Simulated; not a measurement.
Species: Bk44+. Configuration: [Kr] 4d10 4f7. All-electron calculation, scalar-relativistic Kohn-Sham, exchange-only LDA, spin-polarised, spherical densities, point nucleus; open shells are filled with parallel spins first (spin-orbit coupling, left out, can overturn this in heavy ions). Program: a radial shooting solver on a logarithmic mesh with Libxc functionals.

Normalised radial functions P(r) = r R(r), r in bohr:

```
   r/bohr * 4d up (the largest magnitude, 2.06, reaches the edge; | marks zero)
0.0005831                             *
0.0007413                             *
0.0009424                             *
 0.001198                             *
 0.001523                             *
 0.001936                             *
 0.002461                             *
 0.003129                             *
 0.003977                             *
 0.005056                             *
 0.006428                             *
 0.008171                             *
  0.01039                             *
  0.01321                             |*
  0.01679                             | *
  0.02134                             |  *
  0.02713                             |   *
  0.03449                             |      *
  0.04384                             |         *
  0.05574                             |             *
  0.07085                             |               *
  0.09007                             |                *
   0.1145                             |           *
   0.1456                             | *
   0.1851                  *          |
   0.2352      *                      |
   0.2991  *                          |
   0.3802       *                     |
   0.4833                *            |
   0.6144                        *    |
    0.781                            *|
   0.9929                             *
```

4d up: eigenvalue -2539.6 eV, 1 radial node at r = 0.151 bohr, <r> = 0.307 bohr, 90 % of the charge inside 0.449 bohr.

The run behind this took 0.21 s on one thread (processor not recorded).
